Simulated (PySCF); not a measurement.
Input for PySCF:
```python
from pyscf import gto, scf, dft

mol = gto.Mole()
mol.atom = '''
    C     0.031253    1.181916   -0.338547
    O     0.244578    0.109335    0.472470
    C    -0.155948   -1.132882   -0.040575
    H     0.251414    2.121788    0.125724
    H    -0.688309    1.107007   -1.134827
    H     0.026173   -1.870495    0.739352
    H    -1.220492   -1.130349   -0.301951
    H     0.422761   -1.396837   -0.933325
'''
mol.basis = '3-21g'
mol.charge = 0
mol.spin = 1
mol.verbose = 4
mol.build()

mf = dft.UKS(mol)
mf.xc = 'wb97m_v'
mf.kernel()
mf.analyze()
```

Question: What does this run give for the nuclear repulsion energy, <S^2>, number of basis functions, total energy?

Answer: 
The nuclear repulsion energy is 77.5474 Eh, the <S^2> is 0.752 and the number of basis functions comes out as 37. The total energy is -153.4356 Eh.

These values belong to the state on which the SCF converged, which isn't shown to be the lowest.

Question: Roughly what does it cost on one core?

Answer: very roughly 3 core-minutes.
